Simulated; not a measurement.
Reactions of C3H5ClSn (`C#C[CH](Cl)[SnH3]`).

Computed with an electronic-structure code on PBE0-D4/def2-TZVP structures; ΔE is electronic, products minus reactants. CCSD(T)/CBS adds triple-zeta CCSD(T) − MP2 to the extrapolated MP2 energy (def2 sets, frozen cores). This one scheme is used for every species. Elements past krypton have def2 core potentials. For Se, Sn outer-core shells are correlated without core-valence functions, which leaves a few kJ/mol of doubt a bond. Scalar relativity is left out up to krypton. One conformer a species, not always the lowest.

Order these by ΔE at CCSD(T)/CBS, lowest first. (Best estimate.)
A. `C#C[CH](Cl)[SnH3]` + `O[SiH3]` → `C#CO[SiH3]` + `Cl[CH2][SnH3]`
B. `C#C[CH](Cl)[SnH3]` + `NCF` → `FC[NH][SnH3]` + `C#CCCl`
C. `C#C[CH](Cl)[SnH3]` + `O=CO` → `C#COC=O` + `Cl[CH2][SnH3]`
D. `C#C[CH](Cl)[SnH3]` + HCl → `[Cl][SnH3]` + `C#CCCl`
E. `C#C[CH](Cl)[SnH3]` + `OCO` → `OC[O][SnH3]` + `C#CCCl`
F. `C#C[CH](Cl)[SnH3]` + `C[SeH]` → `C[Se][SnH3]` + `C#CCCl`
G. `C#C[CH](Cl)[SnH3]` + `[SiH3]C=S` → `S=C[SiH2][SnH3]` + `C#CCCl`

D (-1.09 eV), F (-0.96 eV), G (-0.49 eV), E (-0.24 eV), B (-0.09 eV), A (+0.77 eV), C (+1.07 eV).

Largest T1 diagnostic: 0.016, for `O=CO`.

Wall times of runs on species here (2 to 10 atoms): PBE0-D4/def2-TZVP relaxation (17 runs), 0.65 to 70 s each; PBE0-D4/def2-TZVP vibrational analysis (11 runs), 1.5 s to 1.9 min each. They ran on 2 to 4 threads of various AMD EPYC, Arm Neoverse and Intel Xeon processors (where recorded). Some hosts were shared, and the program was a development build.
